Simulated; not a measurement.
Mean bond length (Å) of eight silicon and germanium compounds: PBE-D3(BJ) beside B3LYP-D3(BJ), computed with an electronic-structure code for isolated molecules in the bases named; differences from unrounded values. The eight are the first of their class met in an unordered collection, after screening for sound electronic states; none was chosen by its value. Each level has its own optimised geometry.

```tsv
molecule	basis	B3LYP-D3(BJ)	PBE-D3(BJ)	difference
CH6ClFOSi2, SMILES O[C@H]([SiH3])[Si@@H](F)Cl	def2-SVP	1.541	1.551	0.010
C5H10Si, SMILES C=C[SiH2]/C=C/C	def2-SVP	1.315	1.323	0.008
C2H4ClFSi, SMILES C=C[Si@H](F)Cl	def2-SVP	1.456	[?]	[?]
C₂H₇ClOSi, SMILES OCC[SiH2]Cl	def2-SVP	1.390	1.398	0.008
C₄H₅NSi, SMILES N#CC1[SiH2]CC=1	def2-SVP	1.414	[?]	[?]
CH₅FO₂Si₂, SMILES O=CO[SiH2][SiH2]F	def2-SVP	1.532	[?]	[?]
Ge(F)3(SiH3) (F3GeH3Si), SMILES [F][Ge]([F])([F])[SiH3]	def2-SVP	1.720	1.732	0.012
C3H11NSi2, SMILES C=CN([SiH3])C[SiH3]	def2-SVP	1.395	1.404	0.010
```

**Question.** Some entries are withheld; supply them. (An estimate is asked for; the answer gives what the named calculation found.)

**Answer.** 
- CH₅FO₂Si₂, SMILES O=CO[SiH2][SiH2]F, PBE-D3(BJ): 1.544
- CH₅FO₂Si₂, SMILES O=CO[SiH2][SiH2]F, difference: 0.012
- C₄H₅NSi, SMILES N#CC1[SiH2]CC=1, PBE-D3(BJ): 1.421
- C₄H₅NSi, SMILES N#CC1[SiH2]CC=1, difference: 0.008
- C2H4ClFSi, SMILES C=C[Si@H](F)Cl, PBE-D3(BJ): 1.465
- C2H4ClFSi, SMILES C=C[Si@H](F)Cl, difference: 0.009

PBE-D3(BJ) lies below B3LYP-D3(BJ) in 0 and above it in 8 of the eight; the mean signed difference is 0.010 and the largest 0.012 Å.
